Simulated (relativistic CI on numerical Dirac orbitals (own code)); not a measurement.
# Forbidden transitions in Hs³⁸⁺

Calculated at this level of theory: Dirac-Coulomb-Breit CI, orbitals from a KLI potential per configuration, model QED (radiative potential, 1s self-energy scaled to tabulated hydrogen-like ionisation energies), unscaled Slater integrals (own radial code, finite nucleus).

Configuration list (outside the closed core [Kr] 4d10 4f14): 5s²5p⁶5d², 5s²5p⁶5d5f, 5s²5p⁵5d³, 5s²5p⁶5d5g, 5s²5p⁶5d6s, 5s²5p⁵5d²5f, 5s5p⁶5d³, 5s²5p⁶5f6s, 5s²5p⁶5d6p, 5s²5p⁵5d²5g, 5s5p⁶5d²5f, 5s²5p⁶5f5g, 5s²5p⁶6s6p, 5s²5p⁶5d6d, 5s²5p⁵5d²6s, 5s5p⁶5d²5g, 5s²5p⁶5g6p, 5s²5p⁶5d6f, 5s²5p⁵5d²6p, 5s²5p⁶5d7s, 5s²5p⁶5f², 5s²5p⁵5f³, 5s²5p⁶5g², 5s²5p⁵5f5g², 5s²5p⁶6s², 5s²5p⁵5f6s², 5p⁶5d⁴, 5p⁵5d⁵, 5p⁵5d⁴5f, 5s²5p⁶5f6p, 5s²5p⁵5f²6p, 5s²5p⁶5g6s, 5s²5p⁵5f5g6s, 5s²5p⁶6p², 5s²5p⁵5f6p². Double excitations out of closed p, d and f shells are left out; levels of such configurations are missing from the list, as are those of other unlisted configurations, and high levels can miss mixing partners. These lack a partner that the ground configuration has and come out too high: 5s²5p⁵5d²5g, 5s5p⁶5d²5f, 5s²5p⁵5d²6s, 5s5p⁶5d²5g, 5s²5p⁵5d²6p.

| λ vac (Å) | Lower | Upper | Type | A (s⁻¹) | gf | Branching (%) |
| --- | --- | --- | --- | --- | --- | --- |
| 41.592 | 5s²5p⁶5d² ³F3 [3] | 5s²5p⁶5d6s ¹D2 [105] | E2 | 7.19e+07 | 9.32e-05 | 7.0 |
| 41.792 | 5s²5p⁶5d² ³F3 [3] | 5s²5p⁶5d6s ³D3 [104] | E2 | 8.27e+07 | 1.52e-04 | 9.6 |
| 41.876 | 5s²5p⁶5d² ³F2 [1] | 5s²5p⁶5d6s ³D2 [103] | E2 | 1.79e+08 | 2.36e-04 | 22.2 |
| 41.987 | 5s²5p⁶5d² ³F2 [1] | 5s²5p⁶5d6s ³D1 [102] | E2 | 1.51e+08 | 1.20e-04 | 25.5 |
| 42.031 | 5s²5p⁶5d² ³P2 [4] | 5s²5p⁶5d6s ¹D2 [105] | E2 | 3.23e+07 | 4.28e-05 | 3.1 |
| 42.216 | 5s²5p⁶5d² ¹G4 [6] | 5s²5p⁶5d6s ¹D2 [105] | E2 | 1.42e+08 | 1.90e-04 | 13.8 |
| 42.234 | 5s²5p⁶5d² ³P2 [4] | 5s²5p⁶5d6s ³D3 [104] | E2 | 7.04e+07 | 1.32e-04 | 8.2 |
| 42.396 | 5s²5p⁶5d² ³P1 [5] | 5s²5p⁶5d6s ³D3 [104] | E2 | 4.95e+07 | 9.34e-05 | 5.8 |
| 42.422 | 5s²5p⁶5d² ¹G4 [6] | 5s²5p⁶5d6s ³D3 [104] | E2 | 7.49e+07 | 1.41e-04 | 8.7 |
| 42.906 | 5s²5p⁶5d² ³P0 [2] | 5s²5p⁶5d6s ³D2 [103] | E2 | 4.72e+07 | 6.51e-05 | 5.8 |
| 46.889 | 5s²5p⁶5d² ³F3 [3] | 5s²5p⁶5d6s ³D2 [103] | E2 | 8.51e+07 | 1.40e-04 | 10.5 |
| 46.982 | 5s²5p⁶5d² ³F4 [7] | 5s²5p⁶5d6s ¹D2 [105] | E2 | 1.31e+08 | 2.16e-04 | 12.6 |
| 47.028 | 5s²5p⁶5d² ³F3 [3] | 5s²5p⁶5d6s ³D1 [102] | E2 | 8.89e+07 | 8.84e-05 | 15.0 |
| 47.237 | 5s²5p⁶5d² ³F4 [7] | 5s²5p⁶5d6s ³D3 [104] | E2 | 1.48e+08 | 3.46e-04 | 17.2 |
| 47.433 | 5s²5p⁶5d² ¹D2 [8] | 5s²5p⁶5d6s ¹D2 [105] | E2 | 1.39e+08 | 2.35e-04 | 13.5 |
| 47.447 | 5s²5p⁶5d² ³P2 [4] | 5s²5p⁶5d6s ³D2 [103] | E2 | 2.99e+07 | 5.04e-05 | 3.7 |
| 47.590 | 5s²5p⁶5d² ³P2 [4] | 5s²5p⁶5d6s ³D1 [102] | E2 | 9.53e+07 | 9.70e-05 | 16.1 |
| 47.684 | 5s²5p⁶5d² ¹G4 [6] | 5s²5p⁶5d6s ³D2 [103] | E2 | 1.52e+08 | 2.58e-04 | 18.8 |
| 47.692 | 5s²5p⁶5d² ¹D2 [8] | 5s²5p⁶5d6s ³D3 [104] | E2 | 2.58e+07 | 6.15e-05 | 3.0 |
| 47.795 | 5s²5p⁶5d² ³P1 [5] | 5s²5p⁶5d6s ³D1 [102] | E2 | 7.74e+07 | 7.95e-05 | 13.0 |
| 48.876 | 5s²5p⁶5d² ¹S0 [9] | 5s²5p⁶5d6s ¹D2 [105] | E2 | 2.99e+07 | 5.36e-05 | 2.9 |
| 62.025 | 5s²5p⁵5d³ ³I°7 [44] | 5s²5p⁵5d³ ³I°6 [229] | E2 | 4.99e+06 | 3.74e-05 | 5.7 |
| 62.025 | 5s²5p⁵5d³ ³I°7 [44] | 5s²5p⁵5d³ ³I°6 [229] | M1 | 3.61e+07 | 2.71e-04 | 41.3 |
| 62.535 | 5s²5p⁵5d³ ³D°2 [41] | 5s²5p⁵5d³ ³P°0 [209] | E2 | 1.76e+07 | 1.03e-05 | 3.6 |
| 62.687 | 5s²5p⁵5d³ ³P°1 [42] | 5s²5p⁵5d³ ³P°0 [209] | M1 | 1.18e+07 | 6.95e-06 | 2.4 |
| 63.437 | 5s²5p⁵5d³ ³H°6 [52] | 5s²5p⁵5d³ ³I°6 [229] | E2 | 7.14e+06 | 5.60e-05 | 8.2 |
| 63.437 | 5s²5p⁵5d³ ³H°6 [52] | 5s²5p⁵5d³ ³I°6 [229] | M1 | 1.86e+07 | 1.46e-04 | 21.2 |
| 64.400 | 5s²5p⁵5d³ ³D°1 [53] | 5s²5p⁵5d³ ³P°0 [209] | M1 | 2.40e+07 | 1.50e-05 | 5.0 |
| 65.734 | 5s²5p⁵5d³ ³G°5 [59] | 5s²5p⁵5d³ ³I°6 [229] | E2 | 3.67e+06 | 3.09e-05 | 4.2 |
| 65.734 | 5s²5p⁵5d³ ³G°5 [59] | 5s²5p⁵5d³ ³I°6 [229] | M1 | 3.71e+06 | 3.13e-05 | 4.2 |
| 70.885 | 5s²5p⁵5d³ ³S°1 [70] | 5s²5p⁵5d³ ³P°0 [209] | M1 | 1.12e+07 | 8.40e-06 | 2.3 |
| 308.48 | 5s²5p⁶5d² ³P1 [5] | 5s²5p⁶5d² ¹S0 [9] | M1 | 5.87e+05 | 8.37e-06 | 98.5 |
| 337.79 | 5s²5p⁶5d² ³F3 [3] | 5s²5p⁶5d² ¹D2 [8] | M1 | 5.72e+04 | 4.89e-06 | 13.6 |
| 356.66 | 5s²5p⁶5d² ³F2 [1] | 5s²5p⁶5d² ³P2 [4] | M1 | 1.43e+05 | 1.36e-05 | 98.9 |
| 362.53 | 5s²5p⁶5d² ³F3 [3] | 5s²5p⁶5d² ³F4 [7] | M1 | 3.09e+05 | 5.48e-05 | 77.1 |
| 364.52 | 5s²5p⁵5d³ ⁵G°5 [38] | 5s²5p⁵5d³ ³H°6 [77] | M1 | 2.18e+05 | 5.66e-05 | 39.4 |
| 369.06 | 5s²5p⁶5d² ³P2 [4] | 5s²5p⁶5d² ¹D2 [8] | M1 | 2.49e+05 | 2.55e-05 | 59.2 |
| 378.18 | 5s²5p⁵5d³ ³H°6 [23] | 5s²5p⁵5d³ ³I°7 [44] | M1 | 1.06e+05 | 3.42e-05 | 99.3 |
| 381.79 | 5s²5p⁶5d² ³P1 [5] | 5s²5p⁶5d² ¹D2 [8] | M1 | 1.11e+05 | 1.22e-05 | 26.4 |
| 384.80 | 5s²5p⁵5d³ ⁵G°6 [39] | 5s²5p⁵5d³ ³H°6 [77] | M1 | 2.22e+05 | 6.39e-05 | 40.0 |
| 391.70 | 5s²5p⁶5d² ³F2 [1] | 5s²5p⁶5d² ³F3 [3] | M1 | 3.04e+05 | 4.89e-05 | 99.9 |
| 401.65 | 5s²5p⁵5d³ ³G°5 [19] | 5s²5p⁵5d³ ⁵G°6 [39] | M1 | 5.68e+04 | 1.79e-05 | 20.7 |
| 410.26 | 5s²5p⁵5d³ ³H°6 [23] | 5s²5p⁵5d³ ⁵G°6 [39] | M1 | 1.79e+05 | 5.87e-05 | 65.3 |
| 416.14 | 5s²5p⁶5d² ¹G4 [6] | 5s²5p⁶5d² ³F4 [7] | M1 | 9.04e+04 | 2.11e-05 | 22.5 |
| 430.87 | 5s²5p⁶5d² ³P0 [2] | 5s²5p⁶5d² ³P1 [5] | M1 | 1.51e+05 | 1.26e-05 | 87.6 |

Terms are leading LS components. Brackets give the number of a level in order of energy, since labels repeat. The list gives strong lines, with weight on those to low levels, among the lowest 400 of 6593 levels, so that lines to higher ones, which can be the strongest, are missing. Levels whose partners in the same complex of configurations lie outside the list can be far off, and so can their lines. Rates are taken at the computed energies, electric ones in the length gauge.

At this charge energies of transitions that change n are usually good to better than 1 %, and those within a shell (Δn = 0) to a few per cent. Terms inside the open d or f shell come out 10 to 20 % too wide with unscaled integrals.

LS names give the leading component of a level, which can be under half, so a name can repeat, a term be missing and a line seem to break the LS rules.

Cost: the run behind this took 12 s (wall time) on one thread of Intel Xeon Platinum 8375C (Ice Lake). The host was shared with other jobs, which can slow a run.
